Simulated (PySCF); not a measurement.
Input for PySCF:
```python
from pyscf import gto, scf

mol = gto.M(
    atom='''
O     2.302670   -0.186518    0.354598
C     0.801608   -0.189035    0.221468
C     0.252971    1.063969   -0.136119
C    -1.105434    1.362412   -0.118307
C    -1.827852    0.261070   -0.205080
C    -1.327963   -1.009140    0.053284
C     0.082949   -1.222645    0.117386
H     2.667719   -0.990606    0.088138
H     2.617222    0.561236   -0.155499
H     1.045677    1.998867   -0.068490
H    -1.666962    2.264149   -0.220216
H    -3.192482    0.322606   -0.380736
H    -1.943975   -1.900509    0.084132
H     0.500142   -2.156713    0.375405
''',
    basis='sto-3g',
    charge=1,
    spin=0,
    verbose=3,
)

mf = scf.RHF(mol)
mf.kernel()
g = mf.nuc_grad_method()
grad = g.kernel()
```

### Question
Give the Mulliken (on the basis functions themselves) charges in atom order at the level HF/STO-3G, gradient (PySCF).

### Answer
O1 -0.24, C2 0.12, C3 -0.02, C4 -0.05, C5 0.01, C6 -0.03, C7 -0.07, H8 0.39, H9 0.39, H10 0.06, H11 0.13, H12 0.08, H13 0.11, H14 0.11

### Question
Give the number of basis functions at the level HF/STO-3G, gradient.

### Answer
42

### Question
What total energy does HF/STO-3G, gradient give?

### Answer
-301.9744 Eh

### Question
Estimate the HOMO energy that HF/STO-3G, gradient returns for this input.

### Answer
-12.37 eV

### Question
What is the computed HOMO-LUMO gap (HF/STO-3G, gradient)?

### Answer
13.72 eV
